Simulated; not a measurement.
Reaction (formal exchange of groups at the Sn–Cl bond): `[Cl][SnH3]` + `CSC` → `CS[CH2][SnH3]` + HCl

Program: an electronic-structure code. Geometries: PBE0-D4/def2-TZVP. ΔE: electronic, gas phase. CCSD(T)/CBS adds triple-zeta CCSD(T) − MP2 to the extrapolated MP2 energy (def2 sets, frozen cores). This one scheme is used for every species. Functionals use def2-TZVPP. B3LYP here is the variant with VWN-RPA as its local correlation; programs differ in this. def2 core potentials past Kr. For Sn outer-core shells are correlated without core-valence functions, which leaves a few kJ/mol of doubt a bond. Each species was taken in one conformer, which may not be the lowest.

| level | ΔE (kJ/mol) |
| --- | --- |
| r2SCAN-D4 | 116.1 |
| B2PLYP | 115.2 |
| B3LYP | 122.3 |
| MP2/def2-QZVPP | 102.9 |

**Question.** What does CCSD(T)/CBS give? (Best estimate.)

**Answer.** The program gave: +106.3 kJ/mol. The listed levels differ from it by 9.8, 8.9, 16.0, -3.4 kJ/mol.

Largest T1 diagnostic among the species: 0.012.

From PBE to PBE0 (25 % exact exchange), in def2-TZVPP and without D4, ΔE moves by +3.2 kJ/mol. In def2-TZVPP, CCSD(T) changes the Hartree–Fock value by −36.9 kJ/mol (the triples alone add −4.0 kJ/mol) and MP2 changes it by −38.6 kJ/mol.

CCSD(T)/CBS has its own doubt, a few kJ/mol and more with outer-core shells, so smaller differences from it don't rank the levels.

Wall-clock times of runs on species here (2 to 12 atoms): CCSD(T)/def2-QZVPP single point, 0.95 s on 2 threads; CCSD(T)/def2-TZVPP single point (4 runs), 0.25 s to 3.6 min each on 2 to 4 threads. The processor was Arm Neoverse V2 (where recorded). Some hosts were shared with other jobs. The program was a development build.
